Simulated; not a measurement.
Coulomb parameter of the 5f shell of the nobelium ion No2+ in the model configuration [Rn] 5f13 7p1, as a second difference U = [E(n + 0.5) + E(n - 0.5) - 2 E(n)] / (0.5)^2 with all orbitals relaxed. "Bare": the charge of the atom changes with n. "Screened": the 7p shell takes up the change at fixed total charge, which measures U(5f,5f) + U(7p,7p) - 2 U(5f,7p). Calculated with a radial shooting solver on a logarithmic mesh with Libxc functionals: Dirac Kohn-Sham, LDA (Slater exchange, Perdew-Wang correlation), spin-unpolarised, spherical densities, point nucleus; open shells are shared between the two j in proportion to 2j + 1.

case               configuration  E - E(n) (eV)
start              [Rn] 5f13 7p1          0.000
bare +0.5        [Rn] 5f13.5 7p1        -12.649
bare -0.5        [Rn] 5f12.5 7p1         16.496
screened +0.5  [Rn] 5f13.5 7p0.5         -7.326
screened -0.5  [Rn] 5f12.5 7p1.5          8.918

U(bare) = 15.388 eV, U(screened by 7p) = 6.367 eV.

Timing: 5 timed runs behind this needed 0.4 to 0.43 s of wall time each (median 0.41 s), on one thread (processor not recorded).
